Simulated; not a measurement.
Question: These are the eigenvalues of the occupied orbitals of an atom or ion with whole-number occupations (Ry). Calculated with a radial shooting solver on a logarithmic mesh with Libxc functionals: non-relativistic Kohn-Sham, PBE, spin-polarised, spherical densities, point nucleus.

1s: -9525.775
2s: -1694.622
2p: -1646.413
3s: -445.2741
3p: -421.0298
3d: -375.7183
4s: -120.4535
4p: -108.7658
4d: -86.84090
4f: -56.07103
5s: -27.91573
5p: -23.03165
5d: -14.28373
6s: -5.01921
5f: -3.65326
6p: -3.61370
7s: -1.26987

Which element is it, and in what charge state? The configuration may be excited. Open shells, if any, are filled with parallel spins first.

Answer: Z = 104, rutherfordium, charge +2: Rf2+ in [Rn] 5f14 7s2. The list shows which subshells hold electrons but not how many an open one holds; the 1s level, -4762.9 hartree, gives Z - s = 97.6 by -(Z - s)^2/2, which with screening narrows Z to a few neighbours, and the depths of the outer levels then fix element, charge and occupations together.

Timing: the calculation behind this took 0.34 s of wall time on one thread (processor not recorded).
